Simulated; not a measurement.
Saddle point of CH₆BF₂N, singlet (BNH₂F₂ ([NH2][B]([F])[F]) + CH₄ → CH₃BF₂ ([CH3][B]([F])[F]) + NH₃ (still joined by a long B–N bond); bonds formed: B1–C6, N2–H5; bonds broken: H5–C6; bonds weakened to dative contacts: B1–N2), PBE0-D4/def2-TZVP structure:

```
11
angstrom
B -0.2930 0.3862 -0.6089
N 1.2583 0.2665 -0.6169
F -0.8845 -0.3279 -1.6000
F -0.7259 1.6580 -0.4167
H 0.5664 -0.2738 0.3817
C -0.6675 -0.5177 0.9593
H 1.7781 1.1193 -0.4723
H 1.6627 -0.3197 -1.3320
H -1.7265 -0.3279 0.7760
H -0.5436 -1.6021 1.0080
H -0.4247 -0.0609 1.9215
```

Energies are electronic, without zero-point energy. Barriers and step energies count from the start structure reached by relaxing down the imaginary mode; all methods use the PBE0-D4 structures, on which another method's saddle can fall below an end. Basis: def2-TZVPP, with def2-QZVPP for the basis limit; cores frozen in the correlated methods. B3LYP uses VWN-RPA correlation. Extrapolation: Hartree–Fock as exp(−7.88 √X), correlation as X^−2.97.

```tsv
method	barrier (kJ/mol)	step energy (kJ/mol)
SPW92	?	14.3
PBE-D4	205.9	40.2
BLYP-D4	237.7	57.3
r2SCAN-D4	219.2	42.1
B97M-V	240.4	49.7
PBE0-D4	219.2	38.3
B3LYP-D4	245.6	54.4
r2SCAN0-D4	227.9	40.5
BHLYP-D4	?	53.2
CAM-B3LYP-D4	244.3	49.1
wB97X-V	235.6	40.7
wB97M-V	234.3	42.8
B2PLYP	248.4	52.7
PBE-QIDH	230.2	36.9
RPA on PBE	241.6	41.3
HF	?	78.1
MP2	234.2	40.5
CCSD	253.7	44.9
CCSD(T)	241.7	41.0
```

(1) Fill in the withheld barriers. (Judge from chemistry; the value comes from the calculation.)

T1 diagnostic: at most 0.011. The start structure is not quite a true minimum (one mode of 46i cm⁻¹).

Results:

(1) Computed: SPW92 162.9; BHLYP-D4 263.3; HF 322.5 kJ/mol. Each is the energy of the saddle less that of the start structure, by the same method.

For comparison, the barrier by CCSD(T) at an estimated basis limit (MP2 extrapolated from triple and quadruple zeta, plus CCSD(T) − MP2 in triple zeta) is 241.4 kJ/mol.

Labels in which every atom is bracketed show which atoms are joined, not bond orders.

For scale, one of the runs: CCSD(T)/def2-TZVPP, 239 basis functions, launched by `dft run in.yaml --threads 4 --pin off --events-out ev --progress --plain --max-ram 9574MiB`. Time: 2.3 min of wall clock on 4 CPU threads of an Arm Neoverse V2; the host was shared. Peak host memory: 5 GiB.
